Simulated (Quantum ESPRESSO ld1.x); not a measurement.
Results of a calculation; reference values are marked as such.
One sound ld1.x (Quantum ESPRESSO 7.5) input for neutral radium gives E = -24961.541 hartree in 29 iterations:

```
 &input
    zed=88.0,
    iswitch=1,
    rel=1,
    dft='PZ',
    config='[Rn] 7s2',
    verbosity='high',
    prefix='ld1',
    max_out_wfc=37,
    file_charge='ld1.rho',
 /
```

Changed or added lines, one case at a time, and what came of them:

- dx=0.001: refused. The program stops in do_mesh with "ndmx is too small": the mesh holds 3500 points at most, so dx, xmin and rmax must fit that.
- config='[Rn] 7s2 5g1': refused. The program stops in el_config with "l not found:G": the config string knows s, p, d and f alone.
- beta=0.95: harmless. The Broyden-type mixing copes: 13 iterations against 29, same energy.
- xmin=-1.0: refused. The program stops in ld1_readin with "wrong xmin": xmin is refused above -2.
- rel=4: refused. The program stops in ld1_readin with "wrong rel": rel takes 0, 1 or 2.
- rmax=5000.0: harmless. The energy moves by less than 1e-5 hartree against the default mesh (-24961.541 hartree).
- config='[Rn] 7s2 7s2': refused. The program stops in el_config with "wavefunction 7S found too many times": a shell may stand twice only as spin up and down (lsd = 1) or as its two j (rel = 2, l > 0), within their capacities.
